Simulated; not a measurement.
```yaml
crystal:
  periodic: [false, false, false]
  atoms:
    - {symbol: C, position_ang: [-1.504373, 0.205801, 0.276438]}
    - {symbol: V, position_ang: [0.520070, 0.148289, -0.615122]}
    - {symbol: N, position_ang: [1.833176, -0.132895, 0.520668]}
    - {symbol: O, position_ang: [0.373862, -1.280707, -1.537699]}
    - {symbol: F, position_ang: [0.497551, 1.556075, -1.609301]}
    - {symbol: H, position_ang: [-1.405654, 0.586057, 0.948871]}
    - {symbol: H, position_ang: [-1.602004, -1.118417, 0.885001]}
    - {symbol: H, position_ang: [-2.435935, 0.091758, -0.563480]}
    - {symbol: H, position_ang: [2.057155, -1.335297, 0.677985]}
    - {symbol: H, position_ang: [1.942285, 0.909907, 1.065629]}
basis:
  gaussian: {orbitals: def2-TZVPD}
hamiltonian: {xc: {name: wB97X-V}}
output: {forces: true}
```

```sh
$ dft run in.yaml --threads 4 --pin off --events-out ev --progress --plain --max-ram 10444MiB
```

Shortened log:

```
Functional definition: wB97X-V
  name "wB97X-V"
  cite "Mardirossian & Head-Gordon, Phys. Chem. Chem. Phys. 16, 9904 (2014) doi:10.1039/C3CP54374A"
  cite "Becke, J. Chem. Phys. 107, 8554 (1997) doi:10.1063/1.475007"
  cite "Vydrov & Van Voorhis, J. Chem. Phys. 133, 244103 (2010) doi:10.1063/1.3521275"
  parameter omega = 0.3/bohr
  parameter cx = 0.167
  parameter cx1 = 0.603
  parameter cx2 = 1.194
  parameter css0 = 0.556
  parameter css1 = -0.257
  parameter cos0 = 1.219
  parameter cos1 = -1.850
  parameter b = 6.0
  parameter c = 0.01
  exchange = spin_sum(e_x_unif_sr(omega)*poly(b97_u_x, 1 - cx, cx1, cx2)) + cx*exact_x_sr(omega) + exact_x_lr(omega)
  correlation = spin_sum(e_c_pw_same_spin*poly(b97_u_same, css0, css1))
      + integral(e_c_pw_opposite_spin*poly(b97_u_opposite, cos0, cos1)) + vv10(b, c)
1481 factors; their error is unknown
447 factors; integrals over basis functions are off by at most 2.1e-5 eV
mean field evaluation 1: about -33031.3156 eV, gradient 1.1e2 eV
mean field evaluation 2: about -32657.0781 eV, gradient 5.4e2 eV
mean field evaluation 4: about -33050.9016 eV, gradient 3.2e1 eV
mean field evaluation 8: about -33052.2746 eV, gradient 3.1e-1 eV
mean field evaluation 16: about -33052.3626 eV, gradient 2.5e-3 eV
mean field -33052.36264400 eV, -1214.6519234708 hartree, gradient 2.3e-5 eV, S^2 0.000000; 0 other end points of the search recorded, 0 dependent functions left out
the calculation of the forces begins
reference -33052.36264065 eV, -1214.6519233477 hartree; 29, 29 occupied and 218, 218 virtual orbitals, 1481 factors
Total energy: -33052.36264065 eV, -1214.6519233477 hartree
Atom 0 at    -1.504373     0.205801     0.276438 Å, force    -3.320426   -20.018483   -24.908018 eV/Å
Atom 1 at     0.520070     0.148289    -0.615122 Å, force    -3.781110    -6.167265    -4.692699 eV/Å
Atom 2 at     1.833176    -0.132895     0.520668 Å, force     0.520162    -0.589864     1.762049 eV/Å
Atom 3 at     0.373862    -1.280707    -1.537699 Å, force     0.717778     5.211424     3.444961 eV/Å
Atom 4 at     0.497551     1.556075    -1.609301 Å, force     0.367448     0.489460     0.109729 eV/Å
Atom 5 at    -1.405654     0.586057     0.948871 Å, force     1.973873    15.246638    24.121189 eV/Å
Atom 6 at    -1.602004    -1.118417     0.885001 Å, force     0.491639     3.784168    -2.079318 eV/Å
Atom 7 at    -2.435935     0.091758    -0.563480 Å, force     2.872880     1.155233     2.845120 eV/Å
Atom 8 at     2.057155    -1.335297     0.677985 Å, force    -0.316538     5.462275     0.325523 eV/Å
Atom 9 at     1.942285     0.909907     1.065629 Å, force     0.474294    -4.573585    -0.928536 eV/Å
Dipole moment:     0.353287     0.180623     0.787370 e Å
```

It took 15 s on 4 threads of an Arm Neoverse V1 on a shared host, with 1 GiB of host memory at the peak.
